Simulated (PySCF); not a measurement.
Isomers of C4H6F2O2, one GFN2-xTB conformer each. Single-point energies are computed at PBE0/pcSseg-1 (PySCF, gas phase, no added dispersion term), electronic only.

Problem. Rank them by PBE0/pcSseg-1 energy, lowest first (kJ/mol).
A. `[CH3:1][C@@H:2]1[O:3][C@H:4]1[O:5][CH:6]([F:7])[F:8]` with O3–C4–O5–C6 -64°, C4–O5–C6–F7 166°
B. `[CH2:1]=[C:2]([F:3])[O:4][CH2:5][O:6][CH2:7][F:8]` with C1–C2–O4–C5 180°, C2–O4–C5–O6 -174°, O4–C5–O6–C7 -69°, C5–O6–C7–F8 -70°
C. `[CH3:1][C@@:2]1([O:3][CH:4]([F:5])[F:6])[CH2:7][O:8]1` with C1–C2–O3–C4 -88°, C2–O3–C4–F5 -157°
D. `[F:1][C:2]1([F:3])[O:4][CH2:5][CH2:6][CH2:7][O:8]1` with F1–C2–O4–C5 176°, C2–O4–C5–C6 -53°, O4–C5–C6–C7 54°, C5–C6–C7–O8 -54°

Solution. D (0.0), C (113.3), A (114.1), B (161.9).

As drawn, the lowest has two fluorines on one carbon, which the highest lacks; the highest has a C=C bond outside aromatic rings, which the lowest lacks. Neighbours about 10 kJ/mol apart or less (C[C@@]1(OC(F)F)CO1 and C[C@@H]1O[C@H]1OC(F)F) can change places with a better method, another conformer or zero-point energy. GFN2-xTB itself gives, in the same order: 0.0, 120.5, 126.5, 164.8. Both levels put the same isomer lowest; measured from each level's own lowest isomer, the values differ by up to 12.4 kJ/mol (C[C@@H]1O[C@H]1OC(F)F: 126.5 against 114.1).

Problem. Which frontier levels, dipoles and rotational constants go with these structures?

Solution. 
| SMILES | HOMO (eV, PBE0/pcSseg-1) | LUMO (eV) | dipole (D) | A, B, C (MHz) |
| --- | --- | --- | --- | --- |
| FC1(F)OCCCO1 | -8.65 | 1.16 | 4.58 | 3536, 1980, 1712 |
| C[C@@]1(OC(F)F)CO1 | -8.70 | 1.57 | 2.98 | 3780, 1466, 1211 |
| C[C@@H]1O[C@H]1OC(F)F | -8.68 | 1.58 | 3.03 | 6008, 990.8, 945.1 |
| C=C(F)OCOCF | -6.96 | 0.82 | 0.82 | 4886, 937.1, 896.7 |

Cost: 4 timed runs behind this (PBE0/pcSseg-1 NMR shielding; inputs of 14 atoms) took 18 to 46 s of wall time each, on one thread of Arm Neoverse N1 (where recorded). Some hosts were shared with other jobs, which can slow a run.
